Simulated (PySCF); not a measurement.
Isomers of C5H7FOSi, one GFN2-xTB conformer each. Single-point energies are computed at PBE0/pcSseg-1 (PySCF, gas phase, no added dispersion term), electronic only.

**Question.** Rank them by PBE0/pcSseg-1 energy, lowest first (kJ/mol).
A. `[CH2:1]=[C:2]([CH3:3])[SiH2:4][C:5]([F:6])=[C:7]=[O:8]` with C1–C2–Si4–C5 18°, C2–Si4–C5–F6 -150°
B. `[CH:1]#[C:2][CH2:3][SiH2:4][O:5]/[CH:6]=[CH:7]/[F:8]` with C2–C3–Si4–O5 177°, C3–Si4–O5–C6 178°, Si4–O5–C6–C7 -3°
C. `[CH:1]#[C:2][Si@@H:3]([CH3:4])[C@H:5]([F:6])[CH:7]=[O:8]` with C2–Si3–C5–F6 69°, Si3–C5–C7–O8 -73°
D. `[CH:1]#[C:2][Si@@H:3]1[O:4][CH2:5][CH2:6][C@@H:7]1[F:8]` with C2–Si3–O4–C5 -106°, Si3–O4–C5–C6 -28°, O4–C5–C6–C7 39°, C5–C6–C7–F8 86°

**Answer.** D (0.0), C (86.0), B (106.1), A (111.8).

As drawn, the lowest has a C≡C bond and an Si–O bond, which the highest lacks; the highest has a C=O bond, cumulated double bonds and a C=C bond outside aromatic rings, which the lowest lacks. Neighbours about 10 kJ/mol apart or less (C#CC[SiH2]O/C=C/F and C=C(C)[SiH2]C(F)=C=O) can change places with a better method, another conformer or zero-point energy. GFN2-xTB itself gives, in the same order: 0.0, 200.9, 45.1, 134.9. Both levels put the same isomer lowest; measured from each level's own lowest isomer, the values differ by up to 114.9 kJ/mol (C#C[Si@@H](C)[C@H](F)C=O: 200.9 against 86.0).

**Question.** Which frontier levels, dipoles and rotational constants go with these structures?

**Answer.** 
```tsv
SMILES	HOMO (eV, PBE0/pcSseg-1)	LUMO (eV)	dipole (D)	A, B, C (MHz)
C#C[Si@@H]1OCC[C@@H]1F	-7.92	-0.43	1.05	2680, 1442, 1130
C#C[Si@@H](C)[C@H](F)C=O	-7.57	-1.09	1.66	1743, 1341, 1187
C#CC[SiH2]O/C=C/F	-6.95	0.31	1.09	9148, 558.8, 531.7
C=C(C)[SiH2]C(F)=C=O	-6.95	-2.17	2.11	2480, 1125, 850.3
```

Time and hardware: 4 timed runs behind this (PBE0/pcSseg-1 NMR shielding; inputs of 15 atoms) took 21 to 46 s of wall time each, on one thread of Arm Neoverse N1 or Arm Neoverse V1 (where recorded). Some hosts were shared, so the times are rough.
